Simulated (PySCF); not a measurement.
A side-by-side comparison of computed properties.

First species: 1-cyclopropylpenta-1,3-diyne, C8H8.
Numbering: `[CH3:1][C:2]#[C:3][C:4]#[C:5][CH:6]1[CH2:7][CH2:8]1` (hydrogens: H9, H10, H11 on C1; H12 on C6; H13, H14 on C7; H15, H16 on C8)

Structure used (GFN2-xTB), in Å, numbered top down from 1:
```
atom  x, y, z in Å
C1     4.4303   -0.0344   -0.1454
C2     3.0063   -0.0034    0.0845
C3     1.8166    0.0231    0.2861
C4     0.4782    0.0469    0.5128
C5    -0.7098    0.0677    0.7342
C6    -2.1131    0.0781    0.9730
C7    -3.0349    0.7227   -0.0313
C8    -3.0153   -0.7648    0.1068
H9     4.8845   -0.8439    0.4280
H10    4.6373   -0.1949   -1.2043
H11    4.8797    0.9109    0.1624
H12   -2.3787    0.1721    2.0209
H13   -3.8873    1.2675    0.3460
H14   -2.5910    1.1570   -0.9144
H15   -2.5562   -1.3418   -0.6819
H16   -3.8542   -1.2539    0.5787
```

Second species: C4H8O3S.
SMILES: `C[S@](=O)CCC(=O)O`

Levels: CAM-B3LYP/def2-SVPD for dipole moment, HOMO energy, LUMO energy, HOMO–LUMO gap, static isotropic polarisability and electronic spatial extent ⟨r²⟩ about the centre of nuclear charge; TDDFT CAM-B3LYP/def2-SVPD for lowest singlet excitation; TDA CAM-B3LYP/def2-SVPD for lowest triplet excitation (Tamm–Dancoff); GFN2-xTB for rotational constant A and rotational constant C. Geometries: GFN2-xTB. All species are isolated and taken at one optimised geometry, non-relativistic unless stated. Electronic properties by PySCF.

Dipoles, sizes and rotational constants follow the conformer. The torsions of the flexible species, by atom-mapped SMILES:
- `[CH3:1][S@:2](=[O:3])[CH2:4][CH2:5][C:6](=[O:7])[OH:8]`: C1–S2–C4–C5 151°, S2–C4–C5–C6 58°, C4–C5–C6–O7 -10°, H–O8–C6–C5 177°

```
                                                         property    column X    column Y
                                                    dipole moment      0.28 D      3.59 D
                                                      HOMO energy    -7.67 eV    -7.92 eV
                                                      LUMO energy     0.89 eV     0.96 eV
                                                    HOMO–LUMO gap     8.56 eV     8.88 eV
                                        lowest singlet excitation     4.59 eV     5.69 eV
                         lowest triplet excitation (Tamm–Dancoff)     3.87 eV     5.18 eV
                                  static isotropic polarisability    103.5 au     80.9 au
electronic spatial extent ⟨r²⟩ about the centre of nuclear charge  1807 bohr²  1255 bohr²
                                            rotational constant A  12.567 GHz   4.005 GHz
                                            rotational constant C   0.626 GHz   0.978 GHz
```

(1) Which column belongs to which species?

(2) How does each property change from the first species to the second?

## Answers

(1) Column X is the first species and column Y the second. The first has 16 atoms and 56 electrons, the second 16 and 72.

(2) dipole moment +3.31 D; HOMO energy -0.25 eV; LUMO energy +0.07 eV; HOMO–LUMO gap +0.32 eV; lowest singlet excitation +1.10 eV; lowest triplet excitation (Tamm–Dancoff) +1.31 eV; static isotropic polarisability -22.6 au; electronic spatial extent ⟨r²⟩ about the centre of nuclear charge -552 bohr²; rotational constant A -8.562 GHz; rotational constant C +0.352 GHz.

On the first: The vertical singlet–triplet gap S1 − T1 is 0.72 eV (TDDFT singlet less Tamm–Dancoff triplet; S1: HOMO→LUMO, weight 0.85; T1: HOMO→LUMO+1, weight 0.52, beside HOMO−1→LUMO, weight 0.36). In wavenumbers S1 is 37000 cm⁻¹ (1 eV = 8065.54 cm⁻¹).

On the second: No computed singlet falls in the visible range (750 to 380 nm, 1.65 to 3.26 eV); S1 lies 2.43 eV above its blue end. In atomic units the dipole is 1.41 e·bohr (1 au = 2.5417 D).

Timing: of two timed runs behind this (TDDFT CAM-B3LYP/def2-SVPD; inputs of 16 atoms), the shorter took 33 s of wall time and the longer 62 s, on one thread of Arm Neoverse V1 (where recorded). Some hosts were shared with other jobs, which can slow a run.
